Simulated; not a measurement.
Values are calculated unless marked as measured or tabulated.
Cf XIII, configuration [Hg] 5f4 6p2.

Code: a radial shooting solver on a logarithmic mesh with Libxc functionals. Model: Dirac Kohn-Sham, BLYP, spin-unpolarised, spherical densities, finite nucleus; open shells fill j = l - 1/2 first; Fermi nuclear charge, rms radius 5.84 fm (estimated from 0.836 A^(1/3) + 0.57 fm).

Energy parts (hartree):
total: -33038.7381
kinetic: 41951.7748
electron-nucleus: -85995.8696
Hartree: 11537.8871
exchange-correlation: -532.5304

Orbitals (lengths in bohr, moments of r in powers of bohr; <r^-3> diverges for s and p1/2; r(90%) holds 90 % of the orbital's charge):
1s1/2: occ. 2; eigenvalue (hartree) -4973.196; r(90%) 0.0231; <r^4> 1.392e-07; <1/r> 137.8
2s1/2: occ. 2; eigenvalue (hartree) -958.1300; r(90%) 0.0814; <r^4> 0.00001824; <1/r> 35.37
2p1/2: occ. 2; eigenvalue (hartree) -927.5428; r(90%) 0.0700; <r^4> 0.00001018; <1/r> 35.41
2p3/2: occ. 4; eigenvalue (hartree) -733.9926; r(90%) 0.0847; <r^4> 0.00002157; <1/r> 24.53; <r^-3> 44580
3s1/2: occ. 2; eigenvalue (hartree) -252.4422; r(90%) 0.198; <r^4> 0.0006473; <1/r> 12.77
3p1/2: occ. 2; eigenvalue (hartree) -238.1713; r(90%) 0.190; <r^4> 0.0005407; <1/r> 12.70
3p3/2: occ. 4; eigenvalue (hartree) -192.8380; r(90%) 0.217; <r^4> 0.0009320; <1/r> 9.809; <r^-3> 11370
3d3/2: occ. 4; eigenvalue (hartree) -170.2305; r(90%) 0.193; <r^4> 0.0005798; <1/r> 9.713; <r^-3> 2037
3d5/2: occ. 6; eigenvalue (hartree) -161.3864; r(90%) 0.201; <r^4> 0.0006745; <1/r> 9.172; <r^-3> 1506
4s1/2: occ. 2; eigenvalue (hartree) -72.26042; r(90%) 0.413; <r^4> 0.01270; <1/r> 5.485
4p1/2: occ. 2; eigenvalue (hartree) -65.64269; r(90%) 0.414; <r^4> 0.01269; <1/r> 5.380
4p3/2: occ. 4; eigenvalue (hartree) -53.43348; r(90%) 0.467; <r^4> 0.02059; <1/r> 4.390; <r^-3> 3112
4d3/2: occ. 4; eigenvalue (hartree) -42.92713; r(90%) 0.470; <r^4> 0.02077; <1/r> 4.217; <r^-3> 530.9
4d5/2: occ. 6; eigenvalue (hartree) -40.73413; r(90%) 0.485; <r^4> 0.02362; <1/r> 4.026; <r^-3> 381.2
4f5/2: occ. 6; eigenvalue (hartree) -26.90148; r(90%) 0.481; <r^4> 0.02248; <1/r> 3.784; <r^-3> 97.96
4f7/2: occ. 8; eigenvalue (hartree) -26.29924; r(90%) 0.488; <r^4> 0.02389; <1/r> 3.712; <r^-3> 90.88
5s1/2: occ. 2; eigenvalue (hartree) -22.25855; r(90%) 0.826; <r^4> 0.2058; <1/r> 2.495
5p1/2: occ. 2; eigenvalue (hartree) -19.53843; r(90%) 0.857; <r^4> 0.2367; <1/r> 2.388
5p3/2: occ. 4; eigenvalue (hartree) -16.36486; r(90%) 0.963; <r^4> 0.3781; <1/r> 2.020; <r^-3> 810.4
5d3/2: occ. 4; eigenvalue (hartree) -12.31992; r(90%) 1.06; <r^4> 0.5476; <1/r> 1.821; <r^-3> 121.0
5d5/2: occ. 6; eigenvalue (hartree) -11.82776; r(90%) 1.09; <r^4> 0.6197; <1/r> 1.750; <r^-3> 86.09
6s1/2: occ. 2; eigenvalue (hartree) -8.70044; r(90%) 1.62; <r^4> 3.040; <1/r> 1.180
6p1/2: occ. 2; eigenvalue (hartree) -7.71637; r(90%) 1.72; <r^4> 3.879; <1/r> 1.104
5f5/2: occ. 4; eigenvalue (hartree) -7.21515; r(90%) 1.37; <r^4> 1.471; <1/r> 1.400; <r^-3> 15.40
5f7/2: occ. 0; eigenvalue (hartree) -7.12307; r(90%) 1.39; <r^4> 1.551; <1/r> 1.378; <r^-3> 14.23
6p3/2: occ. 0; eigenvalue (hartree) -6.89828; r(90%) 1.90; <r^4> 5.806; <1/r> 0.9705; <r^-3> 213.2
6d3/2: occ. 0; eigenvalue (hartree) -5.49957; r(90%) 2.18; <r^4> 9.901; <1/r> 0.8463; <r^-3> 30.01
6d5/2: occ. 0; eigenvalue (hartree) -5.37666; r(90%) 2.23; <r^4> 10.86; <1/r> 0.8238; <r^-3> 21.76
7s1/2: occ. 0; eigenvalue (hartree) -4.69715; r(90%) 2.79; <r^4> 27.80; <1/r> 0.6617

The highest occupied level is 5f5/2 at -196.33 eV. Summed over all electrons, <r^2> = 24.35 bohr^2, which gives a Langevin (diamagnetic) susceptibility term of -19.3 x 10^-6 cm^3/mol. For comparison, the ionisation energy in NIST's Atomic Spectra Database is 225 eV (theoretical). In exact Kohn-Sham theory the highest level is minus the ionisation energy, but local and semilocal functionals leave it too shallow, through self-interaction and a potential that decays too fast; potentials with the right tail come closer. The density falls to 0.001 e/bohr^3 at r = 2.42 bohr.

Beside tabulated values, note that spin-unpolarised runs miss the spin-polarisation part of the exchange energy of open shells.

Run time: the calculation behind this took 0.19 s on one thread (processor not recorded).
